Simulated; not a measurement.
A set of 12 reactions (substitution), with CCSD(T)/CBS values in kJ/mol:

| reaction | ΔE |
| --- | --- |
| `BN(C)CC` + H–F → `BN(C)CF` + CH₄ | 19.1 |
| `[F][Zn][CH2][SeH]` + NH₃ → `N[CH2][Zn][F]` + H₂Se | 54.4 |
| `OC[SiH](O)F` + HCl → `O[SiH](F)CCl` + H₂O | -43.7 |
| `C=C1C=C1C` + HCl → `C=C1C=C1Cl` + CH₄ | 41.4 |
| `C[CH2][AlH][OH]` + `CN[SiH](O)O` → `CN(C)[SiH](O)O` + `[CH3][AlH][OH]` | 8.9 |
| `N=CC=O` + `SS` → `O=CSS` + `C=N` | -13.7 |
| `C/C(F)=C\F` + `O[SiH2]S[SiH2]F` → `CO[SiH2]S[SiH2]F` + `F/C=C/F` | 87.9 |
| `CC(F)S[SiH3]` + `C#CO` → `C#COC(C)F` + `[SiH3]S` | -1.6 |
| `CB[TeH]` + `[Na][SH]` → `C[S][Na]` + `B[TeH]` | 89.0 |
| `BO[SiH2]C` + `F[C]1(S)[NH][AlH]1` → `CS[C]1(F)[NH][AlH]1` + `BO[SiH3]` | 51.7 |
| `[SiH3]C=C=C[SiH3]` + HI → `[SiH3]C=C=CI` + SiH₄ | 57.4 |
| `C[O][GeH]([F])[O]C` + `CSS` → `CSSC` + `C[O][GeH]([OH])[F]` | -61.5 |

Isolated molecules relaxed with PBE0-D4/def2-TZVP; ΔE leaves out vibrations. CBS: MP2 limit from def2 TZ/QZ plus the TZ coupled-cluster correction, frozen cores. This one scheme is used for every species. Double bonds are as drawn, so ΔE can hold a change between cis and trans. DFT in def2-TZVPP. B3LYP here is the variant with VWN-RPA as its local correlation; programs differ in this. def2 core potentials past Kr. For Ge, I, Na, Se, Te outer-core shells are correlated without core-valence functions, which leaves a few kJ/mol of doubt a bond. Scalar relativity is left out up to krypton. One conformer a species, not always the lowest.

(1) Give the mean, mean absolute and largest difference (level minus CCSD(T)/CBS, kJ/mol) for: PBE-D4, r2SCAN-D4, PBE0-D4, ωB97X-V, PBE, PBE0, B3LYP, HF/def2-TZVPP, SCS-MP2/def2-TZVPP, CCSD(T)/def2-TZVPP, HF/def2-QZVPP, MP2/def2-QZVPP, SCS-MP2/def2-QZVPP, CCSD/CBS(def2). (Best estimate.)

The largest T1 diagnostic in the set is 0.017, for `O=CSS` (customary mark 0.02).

CCSD(T)/CBS is a level of theory with its own doubt, and the functionals carry their triple-zeta basis error, so these figures describe this set and don't rank the functionals.

## Answers

(1) The calculation gave: 
```csv
level,mean,mean absolute,largest
PBE-D4,-3.8,5.7,-15.0
r2SCAN-D4,-2.5,5.9,-16.6
PBE0-D4,-1.2,3.2,-7.9
ωB97X-V,-1.7,5.2,-16.5
PBE,-3.8,6.0,-16.2
PBE0,-1.2,4.1,-12.2
B3LYP,-3.5,6.9,-24.8
HF/def2-TZVPP,-0.8,11.6,-32.0
SCS-MP2/def2-TZVPP,-1.7,3.1,-5.7
CCSD(T)/def2-TZVPP,-0.5,2.9,6.6
HF/def2-QZVPP,-0.8,11.5,-31.3
MP2/def2-QZVPP,-0.3,3.6,-6.5
SCS-MP2/def2-QZVPP,-1.3,1.6,-3.2
CCSD/CBS(def2),1.0,2.1,4.3
```

Wall times of runs on species here (2 to 15 atoms): PBE-D4/def2-TZVPP single point (46 runs), 0.2 to 12 s each on 2 to 4 threads, plus one NVIDIA H100 GPU for 3 of the runs; wB97X-V/def2-TZVPP single point (46 runs), 0.4 to 23 s each on 2 to 4 threads, plus one NVIDIA H100 GPU for 3 of the runs; MP2/def2-QZVPP single point (30 runs), 3.5 to 77 s each on 2 to 4 threads, plus one NVIDIA H100 GPU for 4 of the runs; PBE0-D4/def2-TZVP vibrational analysis (37 runs), 0.8 s to 17 min each on 2 to 4 threads. They ran on various AMD EPYC, Arm Neoverse and Intel Xeon processors (where recorded). Some hosts and some GPUs were shared, so the times are rough. The program was a development build.
